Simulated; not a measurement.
Q: All-electron atom: the bohrium ion Bh4+ in [Hg] 5f14 6p5.75 6d3 6f0.25 (fractional occupations, a model configuration). Calculated with a radial shooting solver on a logarithmic mesh with Libxc functionals: scalar-relativistic Kohn-Sham, PBE, spin-polarised, spherical densities, finite nucleus; open shells are filled with parallel spins first (spin-orbit coupling, left out, can overturn this in heavy ions); Fermi nuclear charge, rms radius 5.97 fm (estimated from 0.836 A^(1/3) + 0.57 fm). Some entries of the table are withheld. Estimate them.

orbital  occ.  eigenvalue (hartree)  <r> (bohr)  <1/r> (bohr^-1)
1s up       1             -6244.024     0.01069            166.8
1s down     1             -6244.023     0.01069            166.8
2s up       1             -1244.374     0.04483            39.42
2s down     1             -1244.370     0.04483            39.42
2p up       3             -964.8581     0.04412            29.47
2p down     3             -964.8544     0.04412            29.47
3s up       1             -330.1582      0.1165            14.21
3s down     1             -330.1567      0.1165            14.21
3p up       3             -255.0164      0.1247            11.50
3p down     3             -255.0149      0.1247            11.50
3d up       5             -204.7869      0.1146            10.43
3d down     5             -204.7842      0.1146            10.43
4s up       1             -92.77626      0.2489            6.228
4s down     1             -92.77295      0.2489            6.228
4p up       3             -68.40606      0.2757            5.191
4p down     3             -68.40304      0.2757            5.191
4d up       5             -49.26646      0.2847            4.662
4d down     5             -49.26288      0.2846            4.662
4f up       7             -30.81681      0.2720            4.313
4f down     7             -30.81341      0.2720            4.313
5s up       1             -23.95936      0.4966            2.926
5s down     1             -23.95124      0.4966            2.926
5p up       3             -15.97304      0.5696            2.433
5p down     3             -15.96614      0.5696            2.433
5d up       5              -9.17739      0.6490            2.063
5d down     5              -9.17029      0.6486            2.064
6s up       1              -5.20490       1.050            1.283
6s down     1              -5.16403       1.044            1.292
6p up       3              -3.21292       1.308              (1)
6p down  2.75              -3.13843       1.298              (2)
5f up       7              -2.95097      0.8275            1.578
5f down     7              -2.93148      0.8215            1.586
6d up       3              -1.63885       1.796           0.7036
6d down     0              -1.54057       1.797           0.7054
6f up    0.25              -0.69074       3.346           0.3649

A: 
(1) 6p up <1/r> (bohr^-1): 0.9937
(2) 6p down <1/r> (bohr^-1): 1.004

Time and hardware: the calculation behind this took 0.47 s on one thread (processor not recorded).
